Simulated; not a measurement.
Values are calculated unless marked as measured or tabulated.
Og I, 118 electrons, occupied as [Rn] 5f14 6d10 7s2 7p6 (a chosen configuration; the ground configuration is not known).

Level of theory: Dirac Kohn-Sham, BLYP, spin-unpolarised, spherical densities, finite nucleus; Fermi nuclear charge, rms radius 6.14 fm (a radial shooting solver on a logarithmic mesh with Libxc functionals).

Energy parts (hartree):
| part | energy |
|---|---|
| total | -54844.4129 |
| kinetic | 83824.5684 |
| electron-nucleus | -156976.7096 |
| Hartree | 19095.3282 |
| exchange-correlation | -787.6000 |

Orbitals (lengths in bohr, moments of r in powers of bohr):
| orbital | occ. | eigenvalue (hartree) | <r^2> | <r^4> | small-component weight |
|---|---|---|---|---|---|
| 1s1/2 | 2 | -8142.463 | 0.0001158 | 4.395e-08 | 2.36e-01 |
| 2s1/2 | 2 | -1700.601 | 0.001625 | 5.036e-06 | 5.92e-02 |
| 2p1/2 | 2 | -1668.235 | 0.001007 | 2.486e-06 | 6.05e-02 |
| 2p3/2 | 4 | -1125.169 | 0.002154 | 9.221e-06 | 4.34e-02 |
| 3s1/2 | 2 | -461.7980 | 0.01091 | 0.0001849 | 2.09e-02 |
| 3p1/2 | 2 | -443.7007 | 0.009368 | 0.0001448 | 2.11e-02 |
| 3p3/2 | 4 | -311.1525 | 0.01536 | 0.0003706 | 1.60e-02 |
| 3d3/2 | 4 | -280.5538 | 0.01116 | 0.0002200 | 1.60e-02 |
| 3d5/2 | 6 | -259.6144 | 0.01265 | 0.0002753 | 1.50e-02 |
| 4s1/2 | 2 | -135.9045 | 0.04907 | 0.003454 | 8.26e-03 |
| 4p1/2 | 2 | -126.5108 | 0.04699 | 0.003245 | 8.24e-03 |
| 4p3/2 | 4 | -88.06814 | 0.07066 | 0.007204 | 6.28e-03 |
| 4d3/2 | 4 | -72.99281 | 0.06640 | 0.006681 | 6.04e-03 |
| 4d5/2 | 6 | -67.19261 | 0.07289 | 0.008001 | 5.66e-03 |
| 4f5/2 | 6 | -47.49960 | 0.06124 | 0.006263 | 5.30e-03 |
| 4f7/2 | 8 | -45.76376 | 0.06404 | 0.006806 | 5.15e-03 |
| 5s1/2 | 2 | -37.53321 | 0.1862 | 0.04803 | 3.23e-03 |
| 5p1/2 | 2 | -33.13009 | 0.1903 | 0.05086 | 3.14e-03 |
| 5p3/2 | 4 | -21.68036 | 0.2804 | 0.1100 | 2.33e-03 |
| 5d3/2 | 4 | -15.14942 | 0.3086 | 0.1379 | 2.08e-03 |
| 5d5/2 | 6 | -13.60077 | 0.3383 | 0.1656 | 1.93e-03 |
| 5f5/2 | 6 | -5.76141 | 0.4237 | 0.2852 | 1.51e-03 |
| 5f7/2 | 8 | -5.40146 | 0.4435 | 0.3129 | 1.45e-03 |
| 6s1/2 | 2 | -8.01074 | 0.7229 | 0.7218 | 1.06e-03 |
| 6p1/2 | 2 | -6.27750 | 0.7971 | 0.8915 | 9.65e-04 |
| 6p3/2 | 4 | -3.54123 | 1.243 | 2.190 | 6.41e-04 |
| 6d3/2 | 4 | -1.43174 | 1.803 | 4.965 | 4.46e-04 |
| 6d5/2 | 6 | -1.17611 | 2.048 | 6.484 | 3.95e-04 |
| 7s1/2 | 2 | -0.98525 | 3.657 | 19.55 | 2.25e-04 |
| 7p1/2 | 2 | -0.53154 | 4.947 | 37.94 | 1.66e-04 |
| 7p3/2 | 4 | -0.19706 | 10.29 | 177.0 | 7.57e-05 |

The highest occupied level is 7p3/2 at -5.362 eV. The electron density at the nucleus is 6.104e+07 e/bohr^3. Summed over all electrons, <r^2> = 99.42 bohr^2, which gives a Langevin (diamagnetic) susceptibility term of -78.7 x 10^-6 cm^3/mol. The density falls to 0.001 e/bohr^3 at r = 4.89 bohr.

The run behind this took 0.22 s on one thread (processor not recorded).
